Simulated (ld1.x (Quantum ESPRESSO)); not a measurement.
Logarithmic derivatives: curium (Cm), TM

ld1.x (Quantum ESPRESSO) 7.5 input, shortened:

```
&input
   title='Cm', zed=96., rel=2, dft='PBESOL', iswitch=3,
   config='[Rn] 5f7 6d1 7s0 7p0', rel_dist='average'
 /
 &inputp
   pseudotype=2, tm=.true., lloc=1,
   nlcc=.true., new_core_ps=.true.
 /
3
6S  1  0   2.00   0.00  1.40  1.40  0.0
6D  3  2   1.00   0.00  2.70  2.70  0.0
6P  2  1   6.00   0.00  2.45  2.45  0.0
 &test
   configts(1)='6s2 6p6 6d1 7s0 7p0'
 /
```

Open shells are filled in proportion to 2j + 1 (rel_dist='average').

The phase is arctan(r·u′/u) with u = r·R(r), unwrapped; energies in Ry, scanned from -7 to 5 Ry. A pole is an energy at which the radial function vanishes at the test radius. The pseudo phase is shifted by a multiple of π to meet the all-electron one at the reference energy, and phase errors are pseudo minus all-electron; the curves can meet again beyond the range given. Levels narrower than the energy grid can be missing from the lists of poles.

| channel | radius (bohr) | reference energy (Ry) | poles, all-electron | poles, pseudo | unbroken range about the reference energy with phases within 0.05 rad | phase error 1 Ry above the reference energy (rad) |
| --- | --- | --- | --- | --- | --- | --- |
| s | 2.94 | -5.12 | -5.08, 1.33 | -5.08, -1.22, 2.21 | below -2.4 | -0.002 |
| p1/2 | 2.94 | -3.60 | -3.50, 2.46 | -2.78, 2.27 | not even at the reference energy | -3.002 |
| p3/2 | 2.94 | -2.72 | -2.47, 3.57 | -2.78, 2.27 | not even at the reference energy | -0.066 |
| d3/2 | 2.94 | -1.10 | -0.26 | -0.27 | below 1.3 | -0.004 |
| d5/2 | 2.94 | -1.04 | -0.09 | -0.11 | below 1.4 | -0.004 |

A Bessel basis up to 400 Ry misses an occupied level by 0.44 Ry, so cutoffs and ghosts were not judged. The potential misses its own reference levels by up to 8.6 eV, so it is not fit for use.

Phases in the d5/2 channel:

```json
{"E (Ry)": "-7.00", "all-electron": "1.429", "pseudo": "1.429"}
{"E (Ry)": "-6.74", "all-electron": "1.426", "pseudo": "1.425"}
{"E (Ry)": "-6.48", "all-electron": "1.422", "pseudo": "1.422"}
{"E (Ry)": "-6.22", "all-electron": "1.418", "pseudo": "1.418"}
{"E (Ry)": "-5.96", "all-electron": "1.414", "pseudo": "1.414"}
{"E (Ry)": "-5.70", "all-electron": "1.409", "pseudo": "1.409"}
{"E (Ry)": "-5.44", "all-electron": "1.404", "pseudo": "1.404"}
{"E (Ry)": "-5.18", "all-electron": "1.398", "pseudo": "1.398"}
{"E (Ry)": "-4.92", "all-electron": "1.392", "pseudo": "1.392"}
{"E (Ry)": "-4.66", "all-electron": "1.385", "pseudo": "1.385"}
{"E (Ry)": "-4.40", "all-electron": "1.377", "pseudo": "1.377"}
{"E (Ry)": "-4.14", "all-electron": "1.368", "pseudo": "1.368"}
{"E (Ry)": "-3.88", "all-electron": "1.358", "pseudo": "1.357"}
{"E (Ry)": "-3.62", "all-electron": "1.345", "pseudo": "1.345"}
{"E (Ry)": "-3.36", "all-electron": "1.330", "pseudo": "1.330"}
{"E (Ry)": "-3.10", "all-electron": "1.312", "pseudo": "1.311"}
{"E (Ry)": "-2.84", "all-electron": "1.288", "pseudo": "1.288"}
{"E (Ry)": "-2.58", "all-electron": "1.257", "pseudo": "1.256"}
{"E (Ry)": "-2.32", "all-electron": "1.213", "pseudo": "1.212"}
{"E (Ry)": "-2.06", "all-electron": "1.145", "pseudo": "1.144"}
{"E (Ry)": "-1.80", "all-electron": "1.027", "pseudo": "1.025"}
{"E (Ry)": "-1.54", "all-electron": "0.771", "pseudo": "0.768"}
{"E (Ry)": "-1.28", "all-electron": "0.081", "pseudo": "0.079"}
{"E (Ry)": "-1.02", "all-electron": "-0.871", "pseudo": "-0.871"}
{"E (Ry)": "-0.76", "all-electron": "-1.274", "pseudo": "-1.275"}
{"E (Ry)": "-0.50", "all-electron": "-1.441", "pseudo": "-1.443"}
{"E (Ry)": "-0.24", "all-electron": "-1.533", "pseudo": "-1.536"}
{"E (Ry)": "0.02", "all-electron": "-1.595", "pseudo": "-1.599"}
{"E (Ry)": "0.28", "all-electron": "-1.642", "pseudo": "-1.649"}
{"E (Ry)": "0.54", "all-electron": "-1.684", "pseudo": "-1.694"}
{"E (Ry)": "0.80", "all-electron": "-1.724", "pseudo": "-1.740"}
{"E (Ry)": "1.06", "all-electron": "-1.768", "pseudo": "-1.792"}
{"E (Ry)": "1.32", "all-electron": "-1.821", "pseudo": "-1.860"}
{"E (Ry)": "1.58", "all-electron": "-1.889", "pseudo": "-1.959"}
{"E (Ry)": "1.84", "all-electron": "-1.989", "pseudo": "-2.130"}
{"E (Ry)": "2.10", "all-electron": "-2.154", "pseudo": "-2.485"}
{"E (Ry)": "2.36", "all-electron": "-2.471", "pseudo": "-3.219"}
{"E (Ry)": "2.62", "all-electron": "-3.083", "pseudo": "-3.920"}
{"E (Ry)": "2.88", "all-electron": "-3.758", "pseudo": "-4.248"}
{"E (Ry)": "3.14", "all-electron": "-4.135", "pseudo": "-4.406"}
{"E (Ry)": "3.40", "all-electron": "-4.324", "pseudo": "-4.497"}
{"E (Ry)": "3.66", "all-electron": "-4.431", "pseudo": "-4.556"}
{"E (Ry)": "3.92", "all-electron": "-4.501", "pseudo": "-4.599"}
{"E (Ry)": "4.18", "all-electron": "-4.549", "pseudo": "-4.631"}
{"E (Ry)": "4.44", "all-electron": "-4.585", "pseudo": "-4.658"}
{"E (Ry)": "4.70", "all-electron": "-4.614", "pseudo": "-4.680"}
{"E (Ry)": "4.96", "all-electron": "-4.637", "pseudo": "-4.700"}
```

Cost: the run behind this took 3.5 s of wall time on one thread (processor not recorded).
